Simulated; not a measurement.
Species: the platinum ion Pt2+. Configuration: [Xe] 4f14 5d8. Method: scalar-relativistic Kohn-Sham, SCAN, spin-unpolarised, spherical densities, finite nucleus; meta-GGA in the generalised Kohn-Sham scheme; Fermi nuclear charge, rms radius 5.427 fm; computed with a radial shooting solver on a logarithmic mesh with Libxc functionals.

Local quantities along the radius. ELF = 1/(1 + alpha^2) is the electron localisation function; alpha = (tau - tau_W)/tau_unif compares the Pauli kinetic energy density with that of the uniform gas. tau is taken from the large components.

| r (bohr) | ELF | alpha |
|---|---|---|
| 0.0007416 | 1.000 | 0.02176 |
| 0.0008564 | 1.000 | 0.02224 |
| 0.0009891 | 0.999 | 0.02287 |
| 0.001133 | 0.999 | 0.02363 |
| 0.001309 | 0.999 | 0.02465 |
| 0.001511 | 0.999 | 0.02592 |
| 0.001745 | 0.999 | 0.02751 |
| 0.002016 | 0.999 | 0.02952 |
| 0.002328 | 0.999 | 0.03206 |
| 0.002689 | 0.999 | 0.03528 |
| 0.003105 | 0.998 | 0.03941 |
| 0.003557 | 0.998 | 0.04444 |
| 0.004108 | 0.997 | 0.05140 |
| 0.004745 | 0.996 | 0.06072 |
| 0.00548 | 0.995 | 0.07345 |
| 0.006328 | 0.992 | 0.09121 |
| 0.007308 | 0.987 | 0.1166 |
| 0.00844 | 0.977 | 0.1537 |
| 0.009748 | 0.958 | 0.2094 |
| 0.01117 | 0.923 | 0.2883 |
| 0.0129 | 0.853 | 0.4145 |
| 0.0149 | 0.734 | 0.6023 |
| 0.0172 | 0.575 | 0.8602 |
| 0.01987 | 0.427 | 1.158 |
| 0.02294 | 0.345 | 1.379 |
| 0.0265 | 0.339 | 1.395 |
| 0.0306 | 0.409 | 1.202 |
| 0.03506 | 0.525 | 0.9512 |
| 0.04049 | 0.650 | 0.7330 |
| 0.04676 | 0.727 | 0.6128 |
| 0.054 | 0.740 | 0.5930 |
| 0.06237 | 0.680 | 0.6854 |
| 0.07203 | 0.543 | 0.9179 |
| 0.08318 | 0.397 | 1.233 |
| 0.09607 | 0.347 | 1.371 |
| 0.1101 | 0.419 | 1.177 |
| 0.1271 | 0.576 | 0.8573 |
| 0.1468 | 0.696 | 0.6608 |
| 0.1695 | 0.713 | 0.6343 |
| 0.1958 | 0.599 | 0.8188 |
| 0.2261 | 0.378 | 1.283 |
| 0.2611 | 0.275 | 1.623 |
| 0.3016 | 0.389 | 1.252 |
| 0.3455 | 0.592 | 0.8298 |
| 0.399 | 0.708 | 0.6428 |
| 0.4608 | 0.703 | 0.6496 |
| 0.5322 | 0.598 | 0.8206 |
| 0.6146 | 0.424 | 1.165 |
| 0.7098 | 0.324 | 1.444 |
| 0.8198 | 0.371 | 1.303 |
| 0.9467 | 0.515 | 0.9711 |
| 1.085 | 0.635 | 0.7587 |
| 1.253 | 0.648 | 0.7370 |
| 1.447 | 0.572 | 0.8648 |
| 1.671 | 0.450 | 1.106 |
| 1.93 | 0.325 | 1.441 |
| 2.228 | 0.204 | 1.978 |
| 2.574 | 0.111 | 2.831 |
| 2.972 | 0.050 | 4.345 |
| 3.405 | 0.019 | 7.155 |
| 3.933 | 0.005 | 13.77 |
| 4.542 | 0.001 | 30.88 |
| 5.245 | 0.000 | 82.55 |

On this mesh the ELF has minima near r = 0.026, 0.096, 0.26, 0.71 bohr, which separate the shells, and maxima near 0.054 (0.74), 0.17 (0.71), 0.40 (0.71), 1.3 (0.65).

The run behind this took 0.12 s of wall time on one thread of Arm Neoverse V2. The host was shared with other jobs.
